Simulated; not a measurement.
Species: the seaborgium ion Sg10+. Configuration: [Hg] 5f10 6p5.75 6f0.25 (fractional occupations, a model configuration). Calculated with a radial shooting solver on a logarithmic mesh with Libxc functionals: scalar-relativistic Kohn-Sham, exchange-only B88, spin-unpolarised, spherical densities, finite nucleus; Fermi nuclear charge, rms radius 5.97 fm (estimated from 0.836 A^(1/3) + 0.57 fm).

Normalised radial functions P(r) = r R(r), r in bohr:

r               5p
0.0007413   0.0067
0.00117     0.0135
0.001831    0.0267
0.002888    0.0529
0.004521    0.1011
0.007132    0.1868
0.01116     0.3147
0.01747     0.4561
0.02757     0.4834
0.04315     0.1713
0.06808    -0.4722
0.1066     -0.5842
0.1681      0.5158
0.2631      0.7635
0.4118     -1.0254
0.6498     -1.4401
1.017      -0.3968
1.605      -0.0220
2.511      -0.0001
3.963      0.0000
6.202      0.0000

5p: eigenvalue -542.16 eV, 3 radial nodes at r = 0.0492, 0.140, 0.326 bohr, <r> = 0.575 bohr, 90 % of the charge inside 0.814 bohr.

The calculation behind this took 0.19 s of wall time on one thread of Arm Neoverse V2. The host was shared with other jobs, which can slow a run.
